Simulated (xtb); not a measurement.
xtb input (GFN2-xTB):

```bash
xtb mol.xyz --gfn 2 --sp --chrg 0 --uhf 0
```
mol.xyz:
```
1

Pd     0.00000000     0.00000000     0.00000000
```

Output:

```
           -------------------------------------------------
          |                Calculation Setup                |
           -------------------------------------------------

           -------------------------------------------------
          |                 G F N 2 - x T B                 |
           -------------------------------------------------

        Reference                      10.1021/acs.jctc.8b01176
      * Hamiltonian:
        H0-scaling (s, p, d)           1.850000    2.230000    2.230000
        zeta-weighting                 0.500000
      * Dispersion:
        s8                             2.700000
        a1                             0.520000
        a2                             5.000000
        s9                             5.000000
      * Repulsion:
        kExp                           1.500000    1.000000
        rExp                           1.000000
      * Coulomb:
        alpha                          2.000000
        third order                    shell-resolved
        anisotropic                    true
        a3                             3.000000
        a5                             4.000000
        cn-shift                       1.200000
        cn-exp                         4.000000
        max-rad                        5.000000

          ...................................................
          :                      SETUP                      :
          :.................................................:
          :  # basis functions                  10          :
          :  # atomic orbitals                   9          :
          :  # shells                            3          :
          :  # electrons                        10          :
          :  max. iterations                   250          :
          :  Hamiltonian                  GFN2-xTB          :
          :  restarted?                      false          :
          :  GBSA solvation                  false          :
          :  PC potential                    false          :
          :  electronic temp.          300.0000000     K    :
          :  accuracy                    1.0000000          :
          :  -> integral cutoff          0.2500000E+02      :
          :  -> integral neglect         0.1000000E-07      :
          :  -> SCF convergence          0.1000000E-05 Eh   :
          :  -> wf. convergence          0.1000000E-03 e    :
          :  Broyden damping             0.4000000          :
          :  net charge                          0          :
          :  unpaired electrons                  0          :
          ...................................................

 iter      E             dE          RMSdq      gap      omega  full diag
   1     -4.4098453 -0.440985E+01  0.245E+01    2.25       2.2  T
   2     -4.4098453  0.000000E+00  0.196E+01    2.25       2.2  T
   3     -4.4098453  0.000000E+00  0.151E+01    2.25       2.2  T
   4     -4.4098453  0.000000E+00  0.121E+01    2.25       2.2  T
   5     -4.4098453  0.000000E+00  0.966E+00    2.25       2.2  T
   6     -4.4098453  0.000000E+00  0.773E+00    2.25       2.2  T
   7     -4.4098453  0.000000E+00  0.618E+00    2.25       2.2  T
   8     -4.4098453  0.000000E+00  0.494E+00    2.25       2.2  T
   9     -4.4098453  0.000000E+00  0.396E+00    2.25       2.2  T
  10     -4.4098453  0.000000E+00  0.316E+00    2.25       2.2  T
  11     -4.4098453  0.000000E+00  0.253E+00    2.25       2.2  T
  12     -4.4098453  0.000000E+00  0.203E+00    2.25       2.2  T
  13     -4.4098453  0.000000E+00  0.162E+00    2.25       2.2  T
  14     -4.4098453  0.000000E+00  0.130E+00    2.25       2.2  T
  15     -4.4098453  0.000000E+00  0.104E+00    2.25       2.2  T
  16     -4.4098453  0.000000E+00  0.830E-01    2.25       2.2  T
  17     -4.4098453  0.000000E+00  0.664E-01    2.25       2.2  T
  18     -4.4098453  0.000000E+00  0.531E-01    2.25       2.2  T
  19     -4.4098453  0.000000E+00  0.425E-01    2.25       2.2  T
  20     -4.4098453  0.000000E+00  0.340E-01    2.25       2.2  T
  21     -4.4098453  0.000000E+00  0.272E-01    2.25       2.2  T
  22     -4.4098453  0.000000E+00  0.217E-01    2.25       2.2  T
  23     -4.4098453  0.000000E+00  0.174E-01    2.25       2.2  T
  24     -4.4098453  0.000000E+00  0.139E-01    2.25       2.2  T
  25     -4.4098453  0.000000E+00  0.111E-01    2.25       2.2  T
  26     -4.4098453  0.000000E+00  0.891E-02    2.25       2.2  T
  27     -4.4098453  0.000000E+00  0.713E-02    2.25       2.2  T
  28     -4.4098453  0.000000E+00  0.570E-02    2.25       2.2  T
  29     -4.4098453  0.000000E+00  0.456E-02    2.25       2.2  T
  30     -4.4098453  0.000000E+00  0.365E-02    2.25       2.2  T
  31     -4.4098453  0.000000E+00  0.292E-02    2.25       2.2  T
  32     -4.4098453  0.000000E+00  0.233E-02    2.25       2.2  T
  33     -4.4098453  0.000000E+00  0.187E-02    2.25       2.2  T
  34     -4.4098453  0.000000E+00  0.149E-02    2.25       2.2  T
  35     -4.4098453  0.000000E+00  0.120E-02    2.25       2.2  T
  36     -4.4098453  0.000000E+00  0.956E-03    2.25       2.2  T
  37     -4.4098453  0.000000E+00  0.765E-03    2.25       2.2  T
  38     -4.4098453  0.000000E+00  0.612E-03    2.25       2.2  T
  39     -4.4098453  0.000000E+00  0.490E-03    2.25       2.2  T
  40     -4.4098453  0.000000E+00  0.392E-03    2.25       2.2  T
  41     -4.4098453  0.000000E+00  0.313E-03    2.25       2.2  T
  42     -4.4098453  0.000000E+00  0.251E-03    2.25       2.2  T
  43     -4.4098453  0.000000E+00  0.201E-03    2.25       2.2  T
  44     -4.4098453  0.000000E+00  0.160E-03    2.25       2.2  T
  45     -4.4098453  0.000000E+00  0.128E-03    2.25       2.2  T
  46     -4.4098453  0.000000E+00  0.103E-03    2.25       2.2  T
  47     -4.4098453  0.000000E+00  0.822E-04    2.25       2.2  T
  48     -4.4098453  0.000000E+00  0.657E-04    2.25       2.2  T

   *** convergence criteria satisfied after 48 iterations ***

         #    Occupation            Energy/Eh            Energy/eV
      -------------------------------------------------------------
         1        2.0000           -0.4121923             -11.2163
         2        2.0000           -0.4121923             -11.2163
         3        2.0000           -0.4121923             -11.2163
         4        2.0000           -0.4121923             -11.2163
         5        2.0000           -0.4121923             -11.2163 (HOMO)
         6                         -0.3295262              -8.9669 (LUMO)
         7                         -0.0073385              -0.1997
         8                         -0.0073385              -0.1997
         9                         -0.0073385              -0.1997
      -------------------------------------------------------------
                  HL-Gap            0.0826661 Eh            2.2495 eV
             Fermi-level           -0.3708593 Eh          -10.0916 eV

 SCC (total)                   0 d,  0 h,  0 min,  0.019 sec
 SCC setup                      ...        0 min,  0.000 sec (  0.554%)
 Dispersion                     ...        0 min,  0.001 sec (  5.376%)
 classical contributions        ...        0 min,  0.000 sec (  0.021%)
 integral evaluation            ...        0 min,  0.005 sec ( 24.482%)
 iterations                     ...        0 min,  0.011 sec ( 58.395%)
 molecular gradient             ...        0 min,  0.000 sec (  2.646%)
 printout                       ...        0 min,  0.002 sec (  8.436%)

         :::::::::::::::::::::::::::::::::::::::::::::::::::::
         ::                     SUMMARY                     ::
         :::::::::::::::::::::::::::::::::::::::::::::::::::::
         :: total energy              -4.409845299930 Eh    ::
         :: gradient norm              0.000000000000 Eh/a0 ::
         :: HOMO-LUMO gap              2.249459000000 eV    ::
Note: The following floating-point exceptions are signalling: IEEE_DENORMAL
normal termination of xtb
         ::.................................................::
         :: SCC energy                -4.409845299930 Eh    ::
         :: -> isotropic ES           -0.013333333333 Eh    ::
         :: -> anisotropic ES          0.000000000000 Eh    ::
         :: -> anisotropic XC          0.000000000000 Eh    ::
         :: -> dispersion              0.000000000000 Eh    ::
         :: repulsion energy           0.000000000000 Eh    ::
         :: add. restraining           0.000000000000 Eh    ::
         :: total charge               0.000000000000 e     ::
         :::::::::::::::::::::::::::::::::::::::::::::::::::::

           -------------------------------------------------
          |                Property Printout                |
           -------------------------------------------------

    * Orbital Energies and Occupations

         #    Occupation            Energy/Eh            Energy/eV
      -------------------------------------------------------------
         1        2.0000           -0.4121923             -11.2163
         2        2.0000           -0.4121923             -11.2163
         3        2.0000           -0.4121923             -11.2163
         4        2.0000           -0.4121923             -11.2163
         5        2.0000           -0.4121923             -11.2163 (HOMO)
         6                         -0.3295262              -8.9669 (LUMO)
         7                         -0.0073385              -0.1997
         8                         -0.0073385              -0.1997
         9                         -0.0073385              -0.1997
      -------------------------------------------------------------
                  HL-Gap            0.0826661 Eh            2.2495 eV
             Fermi-level           -0.3708593 Eh          -10.0916 eV

     #   Z          covCN         q      C6AA      α(0)
     1  46 Pd       0.000     0.000   620.419    60.886

 Mol. C6AA /au·bohr⁶  :        620.419146
 Mol. C8AA /au·bohr⁸  :      56844.981721
 Mol. α(0) /au        :         60.886463

Wiberg/Mayer (AO) data.
largest (>0.10) Wiberg bond orders for each atom

 ---------------------------------------------------------------------------
     #   Z sym  total        # sym  WBO       # sym  WBO       # sym  WBO
 ---------------------------------------------------------------------------
     1  46 Pd   0.000
 ---------------------------------------------------------------------------

molecular dipole:
                 x           y           z       tot (Debye)
 q only:        0.000       0.000       0.000
   full:        0.000       0.000       0.000       0.000
molecular quadrupole (traceless):
                xx          xy          yy          xz          yz          zz
 q only:        0.000       0.000       0.000       0.000       0.000       0.000
  q+dip:        0.000       0.000       0.000       0.000       0.000       0.000
   full:        0.000       0.000       0.000       0.000       0.000       0.000

           -------------------------------------------------
          | TOTAL ENERGY               -4.409845299930 Eh   |
          | GRADIENT NORM               0.000000000000 Eh/α |
          | HOMO-LUMO GAP               2.249459000000 eV   |
           -------------------------------------------------

------------------------------------------------------------------------
------------------------------------------------------------------------
 total:
 SCF:
```
